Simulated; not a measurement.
HfCp*Cl3 (C10H15Cl3Hf). Charge 0, multiplicity 3. Geometry PBE-D4/def2-SVP, that of the neutral singlet; atoms count from 1.

```xyz
29

Hf   -1.649    0.798   -0.332
C     0.852    1.564    2.102
C     0.488    0.654    0.967
C    -0.166   -0.621    1.085
C    -0.693   -1.224    2.354
C    -0.185   -1.235   -0.215
C    -0.658   -2.624   -0.526
C     0.439   -0.330   -1.142
C     0.704   -0.600   -2.593
C     0.852    0.838   -0.412
C     1.598    2.012   -0.977
H     1.851    1.289    2.505
H     0.125    1.502    2.933
H     0.900    2.624    1.786
H    -1.536   -1.916    2.159
H    -1.052   -0.449    3.059
H     0.099   -1.803    2.877
H    -1.005   -2.720   -1.574
H     0.171   -3.352   -0.383
H    -1.495   -2.933    0.128
H    -0.051   -1.282   -3.032
H     1.698   -1.083   -2.722
H     0.701    0.330   -3.193
H     1.316    2.210   -2.029
H     2.694    1.828   -0.951
H     1.408    2.937   -0.399
Cl   -3.451   -0.757   -0.312
Cl   -1.719    1.896   -2.444
Cl   -2.237    2.446    1.280
```

In the def2 sets Hf takes a core potential; there is no spin–orbit coupling. At PBE0-D4/def2-SVP a singlet of charge 0 lies 4.06 eV below the triplet at the same geometry.

(1) Estimate the Mulliken populations from the PBE0/def2-SVP orbitals of the program.

(2) Where does the spin sit?

(3) And the Mayer bond orders between bonded heavy atoms (over 0.3)?

Results:

(1) 
```json
{"atom": "Hf1", "charge (e)": "0.79", "spin (α − β)": "0.61", "d electrons": "2.36"}
{"atom": "C2", "charge (e)": "0.07", "spin (α − β)": "0.00", "d electrons": "–"}
{"atom": "C3", "charge (e)": "-0.27", "spin (α − β)": "-0.09", "d electrons": "–"}
{"atom": "C4", "charge (e)": "-0.26", "spin (α − β)": "0.57", "d electrons": "–"}
{"atom": "C5", "charge (e)": "0.06", "spin (α − β)": "-0.06", "d electrons": "–"}
{"atom": "C6", "charge (e)": "-0.24", "spin (α − β)": "0.40", "d electrons": "–"}
{"atom": "C7", "charge (e)": "0.06", "spin (α − β)": "-0.04", "d electrons": "–"}
{"atom": "C8", "charge (e)": "-0.25", "spin (α − β)": "-0.12", "d electrons": "–"}
{"atom": "C9", "charge (e)": "0.06", "spin (α − β)": "0.00", "d electrons": "–"}
{"atom": "C10", "charge (e)": "-0.19", "spin (α − β)": "0.46", "d electrons": "–"}
{"atom": "C11", "charge (e)": "0.05", "spin (α − β)": "-0.04", "d electrons": "–"}
{"atom": "H12", "charge (e)": "0.05", "spin (α − β)": "0.00", "d electrons": "–"}
{"atom": "H13", "charge (e)": "0.06", "spin (α − β)": "0.00", "d electrons": "–"}
{"atom": "H14", "charge (e)": "0.06", "spin (α − β)": "0.00", "d electrons": "–"}
{"atom": "H15", "charge (e)": "0.07", "spin (α − β)": "0.01", "d electrons": "–"}
{"atom": "H16", "charge (e)": "0.08", "spin (α − β)": "0.01", "d electrons": "–"}
{"atom": "H17", "charge (e)": "0.06", "spin (α − β)": "0.05", "d electrons": "–"}
{"atom": "H18", "charge (e)": "0.07", "spin (α − β)": "0.01", "d electrons": "–"}
{"atom": "H19", "charge (e)": "0.06", "spin (α − β)": "0.03", "d electrons": "–"}
{"atom": "H20", "charge (e)": "0.07", "spin (α − β)": "0.01", "d electrons": "–"}
{"atom": "H21", "charge (e)": "0.06", "spin (α − β)": "0.00", "d electrons": "–"}
{"atom": "H22", "charge (e)": "0.06", "spin (α − β)": "0.00", "d electrons": "–"}
{"atom": "H23", "charge (e)": "0.06", "spin (α − β)": "0.00", "d electrons": "–"}
{"atom": "H24", "charge (e)": "0.08", "spin (α − β)": "0.01", "d electrons": "–"}
{"atom": "H25", "charge (e)": "0.08", "spin (α − β)": "0.03", "d electrons": "–"}
{"atom": "H26", "charge (e)": "0.08", "spin (α − β)": "0.01", "d electrons": "–"}
{"atom": "Cl27", "charge (e)": "-0.29", "spin (α − β)": "0.07", "d electrons": "–"}
{"atom": "Cl28", "charge (e)": "-0.30", "spin (α − β)": "0.05", "d electrons": "–"}
{"atom": "Cl29", "charge (e)": "-0.30", "spin (α − β)": "0.02", "d electrons": "–"}
```
Mulliken values and Mayer orders depend strongly on the basis.

(2) Summed by element: Hf 0.61, C 1.08, H 0.18, Cl 0.14, of 2 unpaired in all. Largest on single atoms: Hf1 0.61, C4 0.57, C10 0.46.

(3) Hf1–C3 0.32 (2.51 Å); Hf1–Cl27 1.10 (2.38 Å); Hf1–Cl28 1.08 (2.38 Å); Hf1–Cl29 1.12 (2.38 Å); C2–C3 1.12 (1.50 Å); C3–C4 1.17 (1.44 Å); C3–C10 1.17 (1.44 Å); C4–C5 1.12 (1.50 Å); C4–C6 0.93 (1.44 Å); C6–C7 1.13 (1.50 Å); C6–C8 1.30 (1.44 Å); C8–C9 1.12 (1.50 Å); C8–C10 1.13 (1.44 Å); C10–C11 1.13 (1.50 Å).
